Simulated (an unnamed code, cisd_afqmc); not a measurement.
Species: H3SiO, charge 0, doublet. H3SiO (SMILES O[SiH2], doublet).
wB97X-D3(BJ)/def2-SVP geometry:
```xyz
5

O     -0.2942    -0.1367     1.0445
Si     0.2046     0.1295    -0.5307
H     -1.1302     0.2644     1.3045
H     -0.8333    -0.3170    -1.5226
H      1.4533    -0.6679    -0.7083
```
Charge 0, spin multiplicity 2.

Total energies in cc-pV(T+d)Z, 13 correlated electrons, 6 frozen orbitals. Open shells are spin-unrestricted; no spin-orbit coupling. Cores are frozen in correlated methods. No relativity. The Monte Carlo rows (phaseless AFQMC, CISD trial, step 0.005/hartree) carry one-sigma bars that omit the constraint's bias. Outlying blocks are dropped, and bars are widened where a walk drifts. Over all cases where full CI ran beside it in this data, AFQMC minus full CI had a median of +0.1 mEh and passed +0.4 mEh in a tenth of the cases.

```json
[
 {"method": "HF", "program": "unnamed code", "energy (Eh)": "-365.58604", "minus AFQMC/CISD (mEh)": "385.4 ± 0.3"},
 {"method": "MP2", "program": "unnamed code", "energy (Eh)": "-365.93765", "minus AFQMC/CISD (mEh)": "33.7 ± 0.3"},
 {"method": "CCSD", "program": "unnamed code", "energy (Eh)": "-365.95802", "minus AFQMC/CISD (mEh)": "13.4 ± 0.3"},
 {"method": "CCSD(T)", "program": "unnamed code", "energy (Eh)": "-365.97038", "minus AFQMC/CISD (mEh)": "1.0 ± 0.3"},
 {"method": "AFQMC/CISD", "program": "cisd_afqmc", "energy (Eh)": "-365.9714 ± 0.0003", "minus AFQMC/CISD (mEh)": "0.0"}
]
```

The unnamed code is a first-principles code.
